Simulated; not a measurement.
All-electron atom: neutral silver in [Kr] 4d10 5s1 (the NIST ground configuration).

Calculated with a radial shooting solver on a logarithmic mesh with Libxc functionals: scalar-relativistic Kohn-Sham, LDA (Slater exchange, Perdew-Wang correlation), spin-polarised, spherical densities, point nucleus; open shells are filled with parallel spins first (spin-orbit coupling, left out, can overturn this in heavy ions).

Energy parts (eV):
total: -144523.492
kinetic: 150104.745
electron-nucleus: -349474.262
Hartree: 58768.141
exchange-correlation: -3922.116

Orbitals (lengths in bohr, moments of r in powers of bohr; <r^-3> diverges for s and p1/2; r(max) is where P^2 peaks):
orbital  occ.  eigenvalue (eV)      <r^4>   <1/r>   r(max)  <r^-3>
1s up       1        -25298.95  4.465e-06   49.38  0.02018       -
1s down     1        -25298.93  4.465e-06   49.38  0.02018       -
2s up       1        -3725.784  0.0007941   11.22   0.1141       -
2s down     1        -3725.784  0.0007941   11.22   0.1141       -
2p up       3        -3344.130  0.0005685   10.84  0.09116    3774
2p down     3        -3344.127  0.0005685   10.84  0.09116    3774
3s up       1        -682.5254    0.03728   3.938   0.3330       -
3s down     1        -682.5138    0.03728   3.938   0.3330       -
3p up       3        -557.1673    0.03984   3.754   0.3261   674.4
3p down     3        -557.1561    0.03984   3.754   0.3261   674.4
3d up       5        -358.8469    0.03816   3.529   0.2734   92.20
3d down     5        -358.8398    0.03816   3.529   0.2734   92.20
4s up       1         -95.0376      1.346   1.518   0.8213       -
4s down     1         -95.0304      1.342   1.518   0.8213       -
4p up       3         -58.6368      2.120   1.361   0.8753   112.6
4p down     3         -58.6129      2.105   1.362   0.8753   112.7
4d up       5          -7.7115      15.23  0.9646    1.038   8.399
4d down     5          -7.5271      14.18  0.9735    1.036   8.547
5s up       1          -4.9816      211.4  0.4136    2.490       -
5s down     0          -4.3297      232.3  0.4116    2.475       -

The highest occupied level is 5s up at -4.982 eV. Summed over all electrons, <r^2> = 47.89 bohr^2, which gives a Langevin (diamagnetic) susceptibility term of -37.9 x 10^-6 cm^3/mol. Spin moment in Bohr magnetons: 1.

Time and hardware: the run behind this needed 0.2 s of wall time on one thread (processor not recorded).
